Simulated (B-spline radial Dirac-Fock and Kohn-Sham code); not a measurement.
X-ray lines that fill the M4 vacancy in Md³⁺

System: Md³⁺, configuration [Rn] 5f10 6d2 (not the ground configuration).

Input file task.json (cfg lists n, l and occupation; rrms is the nuclear radius in fm):

```json
{"items": [{
  "Z": 101,
  "q": 3,
  "cfg": [[1, 0, 2], [2, 0, 2], [2, 1, 6], [3, 0, 2], [3, 1, 6], [3, 2, 10], [4, 0, 2], [4, 1, 6], [4, 2, 10], [4, 3, 14], [5, 0, 2], [5, 1, 6], [5, 2, 10], [5, 3, 10], [6, 0, 2], [6, 1, 6], [6, 2, 2]],
  "A": 258,
  "rrms": 5.8921,
  "do": ["binding", "quiet", "decay"],
  "holes": ["K", "L1", "L2", "L3", "M1", "M2", "M3", "M4", "M5", "N1", "N2", "N3", "N4", "N5", "N6", "N7"]
}]}
```

Command: `python xray_run.py task.json out`

Method: independent-particle rates on relativistic LDA orbitals of the hole state (multipoles up to L = 3, Coulomb Auger matrix elements, transition energies from Dirac-Fock). Computed with a radial finite-basis atomic code.

```
       line  multipole  energy (eV)  rate (s⁻¹)  share (%)
Mζ2 (M4-N2)         E1       3065.3    2.03e+13       3.95
      M4-N3         E1       3463.0    1.54e+12      0.299
 Mβ (M4-N6)         E1       4273.7    4.45e+14       86.5
      M4-O2         E1       4503.4    5.05e+12      0.981
      M4-O3         E1       4606.0    3.88e+11     0.0755
      M4-P2         E1       4863.8    9.55e+11      0.186
      M4-O6         E1       4891.7    4.10e+13       7.97
```

The listed lines hold 99.9 % of the radiative rate. The radiative width is 0.339 eV in the length form and 0.341 eV in the velocity form; the two differ because the transition energies are not eigenvalue differences of the potential that gave the orbitals.
